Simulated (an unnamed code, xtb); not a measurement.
Final energies of BHN (drawn as B=[N]), multiplicity 2 in kcal/mol relative to the start "positions of B1 and N2 exchanged", each level at its own relaxed geometry (xtb for GFN2-xTB, else the unnamed code in def2-TZVP; correlated levels with the program's default frozen cores; the unnamed code runs unrestricted). A few starts can't show that the lowest structure is among them.

GFN2-xTB has no spin polarisation.

The structure taken as zero, at frozen-core CCSD(T)/def2-TZVP:

```xyz
3

B      1.1608    -0.0029     0.0118
N     -0.0826     0.0001    -0.0009
H     -1.0782     0.0028    -0.0109
```
Charge 0, spin multiplicity 2.

| start | ends at CCSD(T) as | GFN2-xTB | HF | r2SCAN | MP2 | CCSD(T) |
|---|---|---|---|---|---|---|
| every atom displaced at random, sigma 0.10 A | same bonds (C∞v) | 9.8 | 12.0 | 20.3 | 24.0 | 18.2 |
| positions of B1 and N2 exchanged | lost B–H; formed N–H (bonds: 1 B–N, 1 H–N) (C∞v) | 0.0 | 0.0 | 0.0 | 0.0 | 0.0 |

every atom displaced at random, sigma 0.10 A at CCSD(T): This linear structure has bending modes that are not degenerate, as happens for one component of a Π or Δ state; one real determinant describes such a state only in part.
every atom displaced at random, sigma 0.10 A at CCSD(T): The multiplicity was held at 2; other spin states were not compared, and one may lie lower.
